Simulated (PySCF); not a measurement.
From one molecule to another.

First species: 2-fluoropropene, C₃H₅F.
SMILES: `C(=C)(C)F`

Second species: H6N2OSi2.
Atom-mapped SMILES: `[OH:1][SiH:2]1[NH:3][SiH2:4][NH:5]1` (hydrogens: H6 on O1; H7 on Si2; H8 on N3; H9, H10 on Si4; H11 on N5)

Levels: CAM-B3LYP/def2-SVPD for dipole moment, HOMO energy, LUMO energy, HOMO–LUMO gap, static isotropic polarisability and electronic spatial extent ⟨r²⟩ about the centre of nuclear charge; TDDFT CAM-B3LYP/def2-SVPD for lowest singlet excitation; TDA CAM-B3LYP/def2-SVPD for lowest triplet excitation (Tamm–Dancoff); GFN2-xTB for rotational constant A and rotational constant C. Geometries: GFN2-xTB. Each structure is a single optimised conformer of the isolated species, non-relativistic unless stated; the electronic structure was computed with PySCF and density fitting.

Dipoles, sizes and rotational constants follow the conformer. The torsions of the flexible species, by atom-mapped SMILES:
- `[OH:1][SiH:2]1[NH:3][SiH2:4][NH:5]1`: H–O1–Si2–N3 48°

```csv
property,column X,column Y
dipole moment,1.71 D,1.16 D
HOMO energy,-8.82 eV,-8.51 eV
LUMO energy,1.35 eV,0.86 eV
HOMO–LUMO gap,10.17 eV,9.37 eV
lowest singlet excitation,7.04 eV,5.99 eV
lowest triplet excitation (Tamm–Dancoff),4.51 eV,5.71 eV
static isotropic polarisability,39.1 au,64.2 au
electronic spatial extent ⟨r²⟩ about the centre of nuclear charge,276 bohr²,632 bohr²
rotational constant A,10.187 GHz,7.812 GHz
rotational constant C,4.955 GHz,2.064 GHz
```

Task: Which column belongs to which species?

Result: Column X is the first species and column Y the second. The first has 9 atoms and 32 electrons, the second 11 and 56.

Task: How does each property change from the first species to the second?

Result: dipole moment -0.55 D; HOMO energy +0.31 eV; LUMO energy -0.49 eV; HOMO–LUMO gap -0.80 eV; lowest singlet excitation -1.05 eV; lowest triplet excitation (Tamm–Dancoff) +1.20 eV; static isotropic polarisability +25.1 au; electronic spatial extent ⟨r²⟩ about the centre of nuclear charge +356 bohr²; rotational constant A -2.375 GHz; rotational constant C -2.891 GHz.

On the first: In wavenumbers S1 is 56800 cm⁻¹ (1 eV = 8065.54 cm⁻¹). The dipole equals about 5.7 × 10⁻³⁰ C·m (1 D = 3.33564 × 10⁻³⁰ C·m).

On the second: The dipole equals about 3.9 × 10⁻³⁰ C·m (1 D = 3.33564 × 10⁻³⁰ C·m). The polarisability is 9.51 Å³ as a volume (1 au = 0.148185 Å³), or 1.15 au for each of the 56 electrons.

Of two timed runs behind this (TDDFT CAM-B3LYP/def2-SVPD; inputs of 9 to 11 atoms), the shorter took 8.5 s of wall time and the longer 32 s, on one thread of Intel Xeon (where recorded). Some hosts were shared, so the times are rough.
